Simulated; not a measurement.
The numbers below are computed, except where a source is named.
Q: Valence configurations of the neptunium ion Np+ (all share [Rn]). Code: a radial shooting solver on a logarithmic mesh with Libxc functionals. Model: Dirac Kohn-Sham, PBE, spin-unpolarised, spherical densities, point nucleus; open shells fill j = l - 1/2 first. Order these by energy: 5f5 7s1; 5f4 6d0.5 7s1.5; 5f4 6d1 7s1; 5f4 6d2; 5f2 6d1 7s2 7p1; 5f2 6d1 7s1 7p2; 5f3.5 6d1.5 7s1; 5f5 6d1; 5f4 6d1 7p1; 5f2 6d3 7s1.

A: From the lowest, in eV above it: 5f5 7s1 0.000; 5f4 6d0.5 7s1.5 0.705; 5f4 6d1 7s1 1.287; 5f5 6d1 1.760; 5f4 6d2 2.639; 5f3.5 6d1.5 7s1 2.707; 5f4 6d1 7p1 4.617; 5f2 6d3 7s1 10.492; 5f2 6d1 7s2 7p1 15.069; 5f2 6d1 7s1 7p2 19.260. NIST lists [Rn] 5f4 6d1 7s1 as the ground configuration; this level of theory puts 5f5 7s1 lower, by 1.287 eV. The energies are those of spherical spin-averaged densities, not of single terms.

Cost: 10 timed runs behind this took 0.22 to 0.25 s of wall time each (median 0.23 s), on one thread (processor not recorded).
